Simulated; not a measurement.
The same path of BFH$_{5}$NSi (9 atoms, charge 0, multiplicity 1) was run twice with different band settings. Lost on the way: Si4–H7. Made: B2–Si4, N3–H7.

These are results of RKS PBE-D4/6-31G*, not measurements.

Relaxed end points:

```xyz
9
Properties=species:S:1:pos:R:3
F 0.618 -0.325 -1.988
B 1.024 0.566 -1.057
N 0.407 0.527 0.215
Si -0.869 -0.608 0.690
H 1.891 1.355 -1.341
H 0.724 1.205 0.908
H -2.089 -0.455 -0.164
H -0.403 -2.029 0.607
H -1.215 -0.282 2.112
```

```xyz
9
Properties=species:S:1:pos:R:3
F -0.074 0.186 -2.199
B 0.577 0.111 -1.000
N -0.198 0.761 0.206
Si -0.129 -1.182 0.487
H 1.776 0.260 -0.939
H 0.309 1.383 0.841
H -1.131 1.132 -0.002
H 0.549 -1.255 1.833
H -1.592 -1.443 0.755
```

Common settings: movable images 7; climbing image yes; optimiser quadratic models (default); start path through a guess of the saddle point; force threshold 0.03 eV/Å; iteration limit 60; end points relaxed.

| run | spring |
| --- | --- |
| 1 | 5.0 eV/Å² |
| 2 | 0.1 eV/Å² |

Q: What does each run give, and how far can it be trusted?

A: Run 1: converged after 28 iterations, highest image 2.949 eV above the first end. The profile has 2 maxima (images 2, 6) with wells between them (image 4): this band takes more than one step, which may be the mechanism or a detour left from its start path. Neighbouring images differ by up to 2.6 eV, so the band resolves the path poorly. A vibrational analysis at the climbing image gives one clearly imaginary mode, 1271i cm⁻¹: a first-order saddle point.
Run 2: converged after 35 iterations, highest image 2.949 eV above the first end. The profile has 2 maxima (images 4, 7) with wells between them (image 6): this band takes more than one step, which may be the mechanism or a detour left from its start path. Neighbouring images differ by up to 1.4 eV, so the band resolves the path poorly. Another band between the same ends (7 images) ends at a top of the same energy, where a vibrational analysis finds 1 clearly imaginary mode.
The orbitals stay closed-shell, which can raise the energy where a bond breaks towards radicals; this wasn't checked here.

Wall-clock times: PBE-D4/6-31G* relaxation (2 runs, 9 atoms), 33 to 36 s each; PBE-D4/6-31G* vibrational analysis, 53 s; PBE-D4/6-31G* path search (2 runs, 9 atoms), 4.9 to 6.4 min each. They ran on one thread (processor not recorded). Launch command: `dft run input.yaml --threads 1 --pin off --max-ram 2048MiB --backend cpu --events-out ev --progress --plain --runs-dir out`. Each time covers all that its run computed. The program was a development build.
